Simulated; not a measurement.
`BNC(C)C` + `F[SiH2][CH2][AlH2]` → `BC[SiH2]F` + `CC(C)[NH][AlH2]`  (redistribution)

Isolated molecules relaxed with PBE0-D4/def2-TZVP; ΔE leaves out vibrations. CBS: MP2 limit from def2 TZ/QZ plus the TZ coupled-cluster correction, frozen cores. Functionals use def2-TZVPP. Each species was taken in one conformer, which may not be the lowest.

CCSD(T)/CBS gives +13.0 kcal/mol.

Problem. Another level gave +13.2 kcal/mol. Which?
A. HF/def2-TZVPP
B. CAM-B3LYP-D4/def2-TZVPP
C. PBE/def2-TZVPP
D. LDA (SPW92)/def2-TZVPP

Solution. B. CAM-B3LYP-D4 13.2, HF/def2-TZVPP 11.5, PBE 14.3, LDA (SPW92) 15.5 kcal/mol.

Largest T1 diagnostic among the species: 0.011.

In def2-TZVPP, CCSD(T) changes the Hartree–Fock value by +1.4 kcal/mol (the triples alone add +0.3 kcal/mol) and MP2 changes it by +1.3 kcal/mol. At CCSD(T), def2-SVP lies +2.1 kcal/mol from the extrapolated value and def2-TZVPP −0.0 kcal/mol. Leaving LDA and LC-ωPBE aside and taking each functional with its dispersion term where it has one, the values, not all of them listed here, spread over 2.0 kcal/mol, from B97M-V to PBE-D4. LDA lies +1.3 kcal/mol from PBE without D4.

CCSD(T)/CBS has its own doubt, a few kJ/mol and more with outer-core shells, so smaller differences from it don't rank the levels.

Wall times of runs on species here (10 to 15 atoms): PBE-D4/def2-TZVPP single point (4 runs), 2.5 to 3.8 s each; CCSD(T)/def2-TZVPP single point (4 runs), 85 s to 17 min each. They ran on 2 to 4 threads of Arm Neoverse V1 or Arm Neoverse V2. The hosts were shared with other jobs. The program was a development build.
